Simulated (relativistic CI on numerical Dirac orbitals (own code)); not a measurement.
**Slater and spin-orbit integrals, Po⁵⁶⁺**

These numbers are calculated, not measured: Dirac-Coulomb-Breit CI, KLI orbitals optimised for each configuration, model QED (radiative potential, 1s self-energy scaled to tabulated hydrogen-like ionisation energies), unscaled Slater integrals (own radial code, finite nucleus).

Slater integrals F^k, G^k are unscaled and averaged over j, outside the closed core [Ne]; ζ comes from projecting the Hamiltonian with its Breit term on Σ l·s of the shell.

- 3s2 3p6 3d9 4s: ζ(3d) = 394450, G^2(3d,4s) = 73850 cm⁻¹; <r>(3d) = 0.1491, <r^2>(3d) = 0.02582, <r>(4s) = 0.3221, <r^2>(4s) = 0.1169 (bohr units).
- 3s2 3p6 3d9 4p: ζ(3d) = 394500, F^2(3d,4p) = 224320, G^1(3d,4p) = 71861, G^3(3d,4p) = 73302, ζ(4p) = 1.0892e+06 cm⁻¹; <r>(3d) = 0.1491, <r^2>(3d) = 0.02582, <r>(4p) = 0.3304, <r^2>(4p) = 0.124 (bohr units).
- 3s2 3p6 3d9 4d: ζ(3d) = 394360, F^2(3d,4d) = 241110, F^4(3d,4d) = 123900, G^0(3d,4d) = 75035, G^2(3d,4d) = 97653, G^4(3d,4d) = 77730, ζ(4d) = 137920 cm⁻¹; <r>(3d) = 0.1491, <r^2>(3d) = 0.02583, <r>(4d) = 0.3248, <r^2>(4d) = 0.1209 (bohr units).

Averages of the first 10 configurations, taken without configuration mixing, which lowers the lowest level and can move excited configurations by several eV; other configurations of the list can lie among them:

```
    Configuration  Parity  States  Average energy above the lowest level (eV)
     3s2 3p6 3d10    even       1                                         0.2
   3s2 3p6 3d9 4s    even      20                                      2220.2
   3s2 3p6 3d9 4p     odd      60                                      2477.5
   3s2 3p6 3d9 4d    even     100                                      2751.3
  3s2 3p5 3d10 4s     odd      12                                      2947.7
   3s2 3p6 3d9 4f     odd     140                                      2964.5
  3s2 3p5 3d10 4p    even      36                                      3205.3
  3s2 3p6 3d8 4s2    even      45                                      4484.8
  3s2 3p5 3d10 4d     odd      60                                      3478.2
3s2 3p6 3d8 4s 4p     odd     540                                      4734.3
```

Time and hardware: the run behind this took 0.99 s of wall time on one thread (processor not recorded).
